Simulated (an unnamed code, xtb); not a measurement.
**Isomers of C3H9FSi in order of energy**

4 gas-phase structures of C3H9FSi, found in a search over its isomers (lower ones may exist). Each was relaxed with GFN2-xTB; where two conformers were screened, the lower at r2SCAN-D4/def2-SVP is listed:

A. `CC(C)[SiH2]F`, a singlet
B. `CCC[SiH2]F`, a singlet
C. `CC[Si@H](C)F`, a singlet
D. `C[Si](C)(C)F`, a singlet

Which do you expect lowest at r2SCAN-D4/def2-SVP, and how would the others follow?

Calculated order at r2SCAN-D4/def2-SVP: D (0.0), C (60.4), B (109.8), A (114.0) kJ/mol.

Energies above the lowest of each column, in kJ/mol; the last columns are at PBE0-D3(BJ)/def2-SVP geometries and were run for some of them only (a dash: not run or not comparable):

| structure | GFN2-xTB | HF/STO-3G | r2SCAN-D4/def2-SVP | PBE0-D3(BJ)/def2-SVP | CCSD(T)/def2-SVP + ΔMP2/def2-TZVPP |
| --- | --- | --- | --- | --- | --- |
| D | 49.4 | 0.0 | 0.0 | 0.0 | 0.0 |
| C | 30.1 | 59.1 | 60.4 | 56.2 | 59.5 |
| B | 0.0 | 106.5 | 109.8 | 102.4 | 105.8 |
| A | 3.2 | 114.6 | 114.0 | – | – |

CCSD(T)/def2-SVP + ΔMP2/def2-TZVPP puts D lowest of those it was run on; GFN2-xTB picks B. Flexible structures stand in one conformer each, not always the lowest. Frequencies (PBE0-D3(BJ)/def2-SVP) were run for B, C, D alone. The ΔMP2 step shifts differences by up to 20.5 kJ/mol, which makes them less sure. ΔMP2 is the change of the MP2 energy from the smaller to the larger basis.

Over these structures GFN2-xTB departs from r2SCAN-D4/def2-SVP by 59.9 kJ/mol on average once a common shift is removed. The r2SCAN-D4/def2-SVP energy: about 2.4 s on a shared host (unnamed code).

Hardware for the timed runs behind this: 2 threads of Arm Neoverse V1. The machines were shared with other jobs. The unnamed code was a development build.
